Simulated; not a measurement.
Harmonic frequencies (cm⁻¹) at PBE0-D4/def2-TZVP from the program: 88, 93, 99, 132, 145, 161, 170, 345, 413, 415, 509, 513, 616, 803, 808, 861, 931, 933, 1259, 1443, 1446, 2228, 2244, 2258, 3065, 3165, 3170.

**Question.** Which molecule is it?
A. `[CH3][Ge]([SiH3])([Cl])[Cl]`
B. `C#[C][GeH2][C]#C`
C. `[NH2][GeH2][NH2]`
D. `N#[C][Ge]([C]#N)([C]#N)[C]#N`

**Answer.** A.

Wall-clock times of runs on species here: PBE0-D4/def2-TZVP vibrational analysis (4 runs), 41 s to 2.1 min each. They ran on 2 to 4 threads of AMD EPYC 7R13 or Arm Neoverse V1 (where recorded), plus one NVIDIA H100 GPU for 2 of the runs. Some shared hosts and GPUs; development build.
